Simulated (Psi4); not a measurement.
Two rigid molecules brought together: ClF ··· Br- (SMILES FCl and [Br-]) (charge -1), singlet. Monomers: optimised at B3LYP-D3(BJ) (def2-TZVP), held rigid. Orientation: lowest of the rigid-body minima from ten starts at GFN2-xTB (searched outside a hard wall at short contacts). Only R, the distance of the centres of mass, is varied, so the lowest point isn't the relaxed dimer. The shortest distances reach bonding range, where SAPT0 and rigid monomers are unreliable.

Levels: MP2/aug-cc-pVTZ = Psi4 with DF-MP2/aug-cc-pVTZ, frozen core, counterpoise-corrected; PBE0-D3(BJ)/def2-TZVPD, counterpoise-corrected (Psi4); SAPT0/jun-cc-pVDZ, frozen core (Psi4).

Interaction energies in kcal/mol:

```csv
R / Å,MP2/aug-cc-pVTZ,PBE0-D3(BJ)/def2-TZVPD
3.14,-21.43,-26.45
3.37,-20.49,-25.07
3.56,-18.28,-22.48
3.87,-14.33,-17.83
4.15,-11.30,-14.17
4.66,-7.46,-9.35
5.34,-4.66,-5.70
6.32,-2.76,-3.32
7.63,-1.64,-2.23
```

Problem. Predict the corresponding SAPT0/jun-cc-pVDZ column.

Solution. 3.14: -15.51; 3.37: -16.51; 3.56: -15.72; 3.87: -13.38; 4.15: -11.16; 4.66: -7.99; 5.34: -5.42; 6.32: -3.46; 7.63: -2.17 (kcal/mol).
